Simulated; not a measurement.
The numbers below are computed, except where a source is named.
Q: All-electron atom: neutral oganesson in [Rn] 5f14 6d10 7s2 7p6 (a chosen configuration; the ground configuration is not known). Code: a radial shooting solver on a logarithmic mesh with Libxc functionals. Model: non-relativistic Kohn-Sham, r2SCAN, spin-polarised, spherical densities, point nucleus; meta-GGA in the generalised Kohn-Sham scheme; relativity is left out, which matters for an element this heavy. Some entries of the table are withheld. Estimate them.

orbital,occ.,eigenvalue (eV),<r> (bohr),r(max) (bohr)
1s,2,-168569.7,0.01280,0.008503
2s,2,-30822.04,0.05308,(1)
2p,6,(2),0.04464,0.03527
3s,2,-8493.283,0.1297,0.1216
3p,6,-8095.310,0.1223,0.1134
3d,10,-7351.679,0.1051,0.08764
4s,2,-2498.949,0.2652,0.2570
4p,6,-2299.384,0.2618,0.2523
4d,10,-1924.058,0.2524,0.2383
4f,14,-1395.344,(3),0.1941
5s,2,-669.2003,0.5106,0.4969
5p,6,-578.3974,0.5201,0.5026
5d,10,-412.0579,(4),0.5135
5f,14,-194.5625,0.5896,0.5313
6s,2,-135.4406,(5),(6)
6p,6,-102.1019,1.083,1.013
6d,10,-46.2817,1.266,1.136
7s,2,-15.3886,2.384,2.119
7p,6,-7.5949,2.796,2.404

A: 
(1) 2s r(max) (bohr): 0.04569
(2) 2p eigenvalue (eV): -30048.87
(3) 4f <r> (bohr): 0.2306
(4) 5d <r> (bohr): 0.5414
(5) 6s <r> (bohr): 1.021
(6) 6s r(max) (bohr): 0.9684

Timing: the calculation behind this took 0.33 s (wall time) on one thread (processor not recorded).
